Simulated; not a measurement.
The numbers below are computed, except where a source is named.
The actinium ion Ac15+, configuration [Xe] 4f14 5d6. Code: a radial shooting solver on a logarithmic mesh with Libxc functionals. Model: scalar-relativistic Kohn-Sham, LDA (Slater exchange, VWN5 correlation), spin-polarised, spherical densities, finite nucleus; open shells are filled with parallel spins first (spin-orbit coupling, left out, can overturn this in heavy ions); Fermi nuclear charge, rms radius 5.6697 fm. Some entries of the table are withheld. Estimate them.

| orbital | occ. | eigenvalue (eV) | <1/r> (bohr^-1) | <r> (bohr) |
|---|---|---|---|---|
| 1s up | 1 | -107184.6 | 115.6 | 0.01434 |
| 1s down | 1 | -107184.6 | 115.6 | 0.01434 |
| 2s up | 1 | -20014.31 | 27.23 | 0.06024 |
| 2s down | 1 | -20013.48 | 27.23 | 0.06024 |
| 2p up | 3 | -16868.95 | 23.15 | 0.05563 |
| 2p down | 3 | -16868.22 | 23.15 | 0.05563 |
| 3s up | 1 | -5192.643 | 10.06 | 0.1554 |
| 3s down | 1 | -5192.178 | 10.06 | 0.1554 |
| 3p up | 3 | -4311.237 | 8.908 | 0.1588 |
| 3p down | 3 | -4310.748 | 8.908 | 0.1588 |
| 3d up | 5 | -3503.900 | 8.299 | 0.1442 |
| 3d down | 5 | -3503.232 | 8.299 | 0.1442 |
| 4s up | 1 | -1488.452 | 4.386 | 0.3376 |
| 4s down | 1 | -1487.609 | 4.386 | 0.3376 |
| 4p up | 3 | -1199.413 | 3.891 | 0.3621 |
| 4p down | 3 | -1198.561 | 3.891 | 0.3620 |
| 4d up | 5 | -894.5088 | 3.517 | 0.3763 |
| 4d down | 5 | -893.5183 | 3.518 | 0.3761 |
| 4f up | 7 | -566.3172 | 3.172 | 0.3759 |
| 4f down | 7 | -565.2351 | 3.175 | 0.3752 |
| 5s up | 1 | -518.2161 | 1.992 | 0.6991 |
| 5s down | 1 | -514.3501 | 1.999 | 0.6975 |
| 5p up | 3 | -426.7500 | 1.752 | 0.7745 |
| 5p down | 3 | -422.4367 | 1.757 | 0.7733 |
| 5d up | 5 | -324.4365 | 1.506 | 0.8776 |
| 5d down | 1 | -319.9547 | 1.506 | 0.8781 |
| 6s up | 0 | -250.0651 | 1.048 | (1) |
| 6s down | 0 | -247.1492 | 1.039 | (2) |
| 6p up | 0 | -215.6738 | 0.9415 | (3) |
| 6p down | 0 | -213.3079 | 0.9324 | (4) |

Answer. 
(1) 6s up <r> (bohr): 1.298
(2) 6s down <r> (bohr): 1.306
(3) 6p up <r> (bohr): 1.433
(4) 6p down <r> (bohr): 1.443

Timing: the calculation behind this took 0.25 s of wall time on one thread (processor not recorded).
